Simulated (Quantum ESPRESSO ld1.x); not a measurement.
Problem. The mean radii <r> (bohr) of the occupied orbitals of an atom or ion are listed with their occupations. All-electron calculation, Dirac Kohn-Sham, revPBE, spin-unpolarised, spherical densities, point nucleus. Program: ld1.x of Quantum ESPRESSO 7.5.

| orbital | occ. | <r> |
|---|---|---|
| 1s1/2 | 2 | 0.01455 |
| 2s1/2 | 2 | 0.06041 |
| 2p1/2 | 2 | 0.04920 |
| 2p3/2 | 4 | 0.05889 |
| 3s1/2 | 2 | 0.1566 |
| 3p1/2 | 2 | 0.1475 |
| 3p3/2 | 4 | 0.1647 |
| 3d3/2 | 4 | 0.1424 |
| 3d5/2 | 6 | 0.1475 |
| 4s1/2 | 2 | 0.3310 |
| 4p1/2 | 2 | 0.3284 |
| 4p3/2 | 4 | 0.3580 |
| 4d3/2 | 4 | 0.3501 |
| 4d5/2 | 6 | 0.3585 |
| 4f5/2 | 2.57143 | 0.3344 |
| 4f7/2 | 3.42857 | 0.3381 |

Name the element and its charge. Open shells, if any, are shared by 2j + 1.

Solution. Z = 88, radium, charge +36: Ra36+ in [Kr] 4d10 4f6. The 1s radius gives Z: for a bare nucleus <r> = (2 gamma + 1)/(2Z) with gamma = sqrt(1 - (Z/c)^2), 0.01439 bohr for Z = 88, and screening makes it slightly larger (0.01455 here). The occupations add up to 52, and the charge is Z minus that.

Time and hardware: the run behind this needed 0.86 s on one thread (processor not recorded).
